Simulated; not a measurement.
Input (wB97X/def2-TZVPD):

Input:
```yaml
crystal:
  periodic: [false, false, false]
  atoms:
    - {symbol: La, position_ang: [-0.00000000, -0.00000000, -0.23655829]}
    - {symbol: O, position_ang: [0.00000000, 0.00000000, 1.68547780]}
basis:
  gaussian:
    orbitals: def2-TZVPD
hamiltonian:
  xc: {name: wB97X}
total_charge: -1
```

Output:

```
WARN dft: RAYON_NUM_THREADS=1 ignored (pool sized by the plan → 1); use --threads N
Functional definition: wB97X
integrals: 0.05 GiB planned
538 factors; their error is unknown
integrals: 0.09 GiB planned
159 factors; integrals over basis functions are off by at most 1.3e-4 eV
mean field: 0.30 GiB planned
mean field evaluation 1: about -2907.0269 eV, gradient 9.1e0 eV
mean field evaluation 2: about -2907.3849 eV, gradient 2.7e0 eV
mean field evaluation 4: about -2907.4335 eV, gradient 9.3e-1 eV
mean field evaluation 8: about -2907.4422 eV, gradient 3.0e-2 eV
mean field evaluation 16: about -2907.4422 eV, gradient 8.3e-5 eV
mean field -2907.44222658 eV, -106.8465310917 hartree, gradient 8.3e-5 eV, S^2 0.000000; 0 other end points of the search recorded, 0 dependent functions left out
reference -2907.44219805 eV, -106.8465300434 hartree; 10, 10 occupied and 73, 73 virtual orbitals, 538 factors
Total energy: -2907.44219805 eV, -106.8465300434 hartree
```
